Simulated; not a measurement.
Computed with an electronic-structure code on PBE0-D4/def2-TZVP structures; ΔE is electronic, products minus reactants. CCSD(T)/CBS adds triple-zeta CCSD(T) − MP2 to the extrapolated MP2 energy (def2 sets, frozen cores). This one scheme is used for every species. Each species was taken in one conformer, which may not be the lowest.

`BC[SiH2]O` + `C=CCN` → `BNCC=C` + `C[SiH2]O`  (ligand exchange at a B–C bond)

```csv
species,CCSD(T)/CBS(def2) energy (Eh)
`BC[SiH2]O`,-431.34785
`C=CCN`,-173.03981
`BNCC=C`,-198.47355
`C[SiH2]O`,-405.96945
```

Work out ΔE.

ΔE = (-198.47355) + (-405.96945) − (-431.34785) − (-173.03981) = -0.05534 Eh = -1.51 eV.

Largest T1 diagnostic among the species: 0.012.

In def2-TZVPP, CCSD(T) changes the Hartree–Fock value by −0.03 eV (the triples alone add −0.01 eV) and MP2 changes it by −0.05 eV. At CCSD(T), def2-SVP lies −0.18 eV from the extrapolated value and def2-TZVPP −0.01 eV.

Wall times of runs on species here: PBE0-D4/def2-TZVP vibrational analysis (4 runs), 86 s to 2.8 min each. They ran on 2 to 4 threads of AMD EPYC 7B13 or Arm Neoverse V1 (where recorded). Some shared hosts; development build.
